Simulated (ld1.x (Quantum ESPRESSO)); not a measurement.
**Building the PAW potential for Cs (Z = 55) (revPBE, scalar-relativistic).**

ld1.x (Quantum ESPRESSO) 7.5 was run on this input:

```
&input
   title='Cs', zed=55., rel=1, dft='REVPBE', iswitch=3,
   config='[Xe] 5d0 6s1 6p0',
   nld=3, rlderiv=5.15, eminld=-3.0, emaxld=5.0, deld=0.02
 /
 &inputp
   pseudotype=3, lpaw=.true., tm=.true., lloc=-1, rcloc=3.70,
   nlcc=.false.,
   which_augfun='BG', rmatch_augfun=3.45,
   file_pseudopw='Cs.UPF', file_wfcaegen='ae.wfc', file_wfcncgen='nc.wfc', file_beta='beta', file_chi='chi', file_wfcusgen='us.wfc'
 /
6
6S  1  0   1.00   0.00  4.30  4.75  0.0
6S  1  0   0.00   2.75  4.30  4.75  0.0
5P  2  1   6.00   0.00  3.25  3.55  0.0
6P  3  1   0.00   0.00  3.25  3.55  0.0
5D  3  2   0.00   0.00  3.45  4.35  0.0
5D  3  2   0.00   1.10  3.45  4.35  0.0
 &test
   configts(1)='5p6 5d0 6s1 6p0'
 /
```

Command:

```bash
ld1.x < Cs.in > Cs.out
```

The program printed (shortened: banner, matrices, multipoles, cross overlaps and the repeated all-electron block are left out):

```
[... start of the log left out ...]

       Zero norm: self consistency problem; state:  3 (l=  0, j=0.0)

       Warning: n=2, l=1 expected 0 nodes, found 1
       Setting wfc to zero for this iteration
       (This warning will only be printed once per wavefunction)

       Zero norm: self consistency problem; state:  3 (l=  0, j=0.0)
       Zero norm: self consistency problem; state:  3 (l=  0, j=0.0)
       Zero norm: self consistency problem; state:  3 (l=  0, j=0.0)
       Zero norm: self consistency problem; state:  3 (l=  0, j=0.0)
       Zero norm: self consistency problem; state:  3 (l=  0, j=0.0)
       Zero norm: self consistency problem; state:  3 (l=  0, j=0.0)
       Zero norm: self consistency problem; state:  3 (l=  0, j=0.0)
       Zero norm: self consistency problem; state:  3 (l=  0, j=0.0)
       Zero norm: self consistency problem; state:  3 (l=  0, j=0.0)
       Zero norm: self consistency problem; state:  3 (l=  0, j=0.0)
       Zero norm: self consistency problem; state:  3 (l=  0, j=0.0)
       Zero norm: self consistency problem; state:  3 (l=  0, j=0.0)
       Zero norm: self consistency problem; state:  3 (l=  0, j=0.0)
       Zero norm: self consistency problem; state:  3 (l=  0, j=0.0)
       Zero norm: self consistency problem; state:  3 (l=  0, j=0.0)
       Zero norm: self consistency problem; state:  3 (l=  0, j=0.0)
       Zero norm: self consistency problem; state:  3 (l=  0, j=0.0)
       Zero norm: self consistency problem; state:  3 (l=  0, j=0.0)
       Zero norm: self consistency problem; state:  3 (l=  0, j=0.0)
       Zero norm: self consistency problem; state:  3 (l=  0, j=0.0)
       Zero norm: self consistency problem; state:  3 (l=  0, j=0.0)
       Zero norm: self consistency problem; state:  3 (l=  0, j=0.0)

 %%%%%%%%%%%%%%%%%%%%%%%%%%%%%%%%%%%%%%%%%%%%%%%%%%%%%%%%%%%%%%%%%%%%%%%%%%%%%%
     Error in routine run_pseudo (1):
     Errors in PS-KS equation
 %%%%%%%%%%%%%%%%%%%%%%%%%%%%%%%%%%%%%%%%%%%%%%%%%%%%%%%%%%%%%%%%%%%%%%%%%%%%%%

     stopping ...
```

The run stopped because the pseudo-atom solver did not find the valence states with the expected number of nodes, which is the usual sign of a ghost state.

The run took about 1.4 s on one core of a shared server CPU.
